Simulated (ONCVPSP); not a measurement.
## Mo (Z = 42) ONCV: all-electron and pseudo phase curves

molybdenum, optimised norm-conserving Vanderbilt (ONCV), made with ONCVPSP 4.0.1 (LDA (Perdew-Wang 92), non-relativistic). Core [Ar] 3d10 4s2, reference 4p6 4d5 5s1. Waves: 5s: rc 3.30 bohr, ncon 4, nbas 9, qcut 2.2 1/bohr, 1 projector; 4p: rc 1.70 bohr, ncon 3, nbas 7, qcut 7.6 1/bohr, 1 projector; 4d: rc 2.50 bohr, ncon 4, nbas 9, qcut 5.6 1/bohr, 2 projectors, debl 0.9 Ha. Local part: polynomial inside 1.05 bohr (lpopt 5, dvloc0 2 Ha). Core correction: Teter function, fcfact 5.5, rcfact 1.5.

The phase is arctan(r·R′/R) of the radial function R(r), unwrapped; energies in Ha, scanned from -3 to 5 Ha. A pole is an energy at which the radial function vanishes at the test radius. The pseudo phase is shifted by a multiple of π to meet the all-electron one at the reference energy, and phase errors are pseudo minus all-electron; the curves can meet again beyond the range given. Levels narrower than the energy grid can be missing from the lists of poles. Where the grid stepped over a known ghost or core level, its pole and its step of π were put in at the level’s energy.

| channel | radius (bohr) | reference energy (Ha) | poles, all-electron | poles, pseudo | unbroken range about the reference energy with phases within 0.05 rad | phase error 1 Ha above the reference energy (rad) |
| --- | --- | --- | --- | --- | --- | --- |
| s | 3.36 | -0.15 | -2.23, 0.42, 3.04 | 0.21, 0.63, 3.29 | -2.2 to 0.1 | -3.043 |
| p | 1.73 | -1.39 | -0.62 | -0.63, 4.60 | below 0.8 | -0.007 |
| d | 2.54 | -0.15 | 0.14, 3.31 | 0.14, 3.48 | below 4.3 | +0.000 |

Note: ghosts flagged at negative energy: s at -193.1 eV; GHOST(+) flagged for s at 7.2 eV, d at 371.9 eV. A true bound ghost makes a file unfit for plane-wave use.

Phases in the p channel:

```tsv
E (Ha)	all-electron	pseudo
-2.98	1.025	1.020
-2.54	0.772	0.762
-2.10	0.044	0.030
-1.66	-0.968	-0.969
-1.22	-1.362	-1.363
-0.78	-1.529	-1.532
-0.34	-1.629	-1.637
0.10	-1.707	-1.723
0.54	-1.783	-1.817
0.98	-1.873	-1.948
1.42	-2.000	-2.197
1.86	-2.217	-2.833
2.30	-2.655	-3.827
2.74	-3.397	-4.283
3.18	-3.969	-4.471
3.62	-4.247	-4.574
4.06	-4.391	-4.644
4.50	-4.479	-4.700
4.94	-4.538	-4.753
```

Time and hardware: the ONCVPSP run behind this took 2.9 s of wall time on one thread (processor not recorded).
